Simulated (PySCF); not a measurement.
Identify the unknown among the candidates.

All candidates are C6H8F4.

* Triplet: lowest triplet excitation (Tamm–Dancoff): 4.30 eV [TDA B3LYP/def2-SVPD]
* Valence photoelectron: vertical ionisation energy: 9.74 eV [ΔSCF B3LYP/def2-SVPD]
* UV, first state: lowest singlet excitation: 6.72 eV (184 nm, f = 0.172) [TDDFT B3LYP/def2-SVPD]
* NMR, other nuclei: isotropic shieldings of nuclei other than C and H, by class: 255 (3 F), 425 (1 F) ppm [GIAO CAM-B3LYP/pcSseg-1]
* Dipole: 3.06 D [B3LYP/def2-SVPD]
* Rotational structure: rotational constants A, B, C: 2.283, 0.717, 0.643 GHz [PBE0-D3(BJ)/def2-SVP]
* 13C NMR: chemical shifts (computed TMS as zero) by class: 144.3 (1 C), 137.1 (1 C), 133.9 (1 C), 81.1 (1 C), 36.1 (1 C), 23.9 (1 C) ppm [GIAO CAM-B3LYP/pcSseg-1]
* Polarisability: 76.9 au [B3LYP/def2-SVPD]

Gas-phase values; electronic properties from PySCF, density fitting. Levels stand in brackets. Isolated species at its PBE0-D3(BJ)/def2-SVP geometry (one conformer only). Each NMR value is the plain mean over a class of atoms that symmetry, rotation or inversion makes alike.

Question: Which candidate is it?
A. `C/C(=C\CF)CC(F)(F)F`
B. `C[C@]1(F)C[C@H](C(F)(F)F)C1`
C. `C/C(=C/CF)CC(F)(F)F`
D. `FC[C@@H]1CC[C@@H]1C(F)(F)F`
E. `FC/C=C\CCC(F)(F)F`

Answer: E. It is `FC/C=C\CCC(F)(F)F`. Numbering: `[F:1][CH2:2]/[CH:3]=[CH:4]\[CH2:5][CH2:6][C:7]([F:8])([F:9])[F:10]`. Its formula, C6H8F4, gives 1 degree of unsaturation: 0 rings and 1 π bond in the structure found. 6 carbons fall into 6 classes; from least to most shielded: alkene CH carbon [C3] (144.3 ppm), alkene CH carbon [C4] (137.1 ppm), CF3 carbon [C7] (133.9 ppm), sp3 C–F carbon [C2] (81.1 ppm), chain CH2 carbon [C6] (36.1 ppm), allylic carbon [C5] (23.9 ppm). The other shieldings belong to: 255 ppm, fluorine of a CF3 group [F8/F9/F10]; 425 ppm, alkyl fluorine [F1]. The first electron is taken from the HOMO, whose largest Löwdin shares are 0.34 on each of 2 atoms of one kind (alkene CH carbon), 0.07 on the sp3 C–F carbon and 0.06 on the allylic carbon. The optimised geometry has point group C1 and is an asymmetric top.

The others, at the same levels:
- `C/C(=C\CF)CC(F)(F)F` fails: its computed 13C shifts are 142.2 (1 C), 139.5 (1 C), 133.2 (1 C), 81.1 (1 C), 48.9 (1 C), 18.1 (1 C) ppm, rotational constant A is 2.751 GHz (against 2.283 GHz) and smallest rotational constant is 0.543 GHz (against 0.643 GHz).
- `C[C@]1(F)C[C@H](C(F)(F)F)C1` fails: it has 5 carbon classes against 6; its computed 13C shifts are 136.0 (1 C), 92.4 (1 C), 36.7 (2 C), 29.8 (1 C), 25.7 (1 C) ppm, lowest singlet excitation is 8.20 eV (151 nm, f = 0.047) (against 6.72 eV) and vertical ionisation energy is 11.03 eV (against 9.74 eV).
- `FC[C@@H]1CC[C@@H]1C(F)(F)F` fails: its computed 13C shifts are 136.1 (1 C), 86.5 (1 C), 41.3 (1 C), 36.3 (1 C), 27.2 (1 C), 20.2 (1 C) ppm, lowest singlet excitation is 8.05 eV (154 nm, f = 0.005) (against 6.72 eV) and vertical ionisation energy is 10.99 eV (against 9.74 eV).
- `C/C(=C/CF)CC(F)(F)F` fails: its computed 13C shifts are 149.0 (1 C), 136.8 (1 C), 134.6 (1 C), 81.7 (1 C), 39.2 (1 C), 28.0 (1 C) ppm, lowest singlet excitation is 6.30 eV (197 nm, f = 0.263) (against 6.72 eV) and vertical ionisation energy is 9.58 eV (against 9.74 eV).

Each candidate is one conformer, not necessarily the lowest. Dipoles, sizes and rotational constants follow the conformer. The torsions of the flexible species, by atom-mapped SMILES:
- `[F:1][CH2:2]/[CH:3]=[CH:4]\[CH2:5][CH2:6][C:7]([F:8])([F:9])[F:10]`: F1–C2–C3–C4 -143°, C3–C4–C5–C6 -107°, C4–C5–C6–C7 66°, C5–C6–C7–F8 49°
- `[CH3:1]/[C:2](=[CH:3]\[CH2:4][F:5])[CH2:6][C:7]([F:8])([F:9])[F:10]`: C2–C3–C4–F5 137°, C1–C2–C6–C7 73°, C2–C6–C7–F8 57°
- `[CH3:1][C@:2]1([F:3])[CH2:4][C@H:5]([C:6]([F:7])([F:8])[F:9])[CH2:10]1`: C4–C5–C6–F7 68°
- `[F:1][CH2:2][C@@H:3]1[CH2:4][CH2:5][C@@H:6]1[C:7]([F:8])([F:9])[F:10]`: F1–C2–C3–C4 -67°, C5–C6–C7–F8 72°
- `[CH3:1]/[C:2](=[CH:3]/[CH2:4][F:5])[CH2:6][C:7]([F:8])([F:9])[F:10]`: C2–C3–C4–F5 47°, C1–C2–C6–C7 -87°, C2–C6–C7–F8 59°

Wall time of the runs with 18 atoms in the input: CAM-B3LYP/pcSseg-1 NMR shielding (5 runs), 34 s to 2.2 min each; PBE0-D3(BJ)/def2-SVP geometry optimisation (2 runs), 2.2 to 5.4 min each; TDDFT B3LYP/def2-SVPD (4 runs), 4.2 to 14 min each. They ran on one thread of various Arm Neoverse and Intel Xeon processors. This isn't a like-for-like benchmark. The hosts were shared with other jobs, which can slow a run.
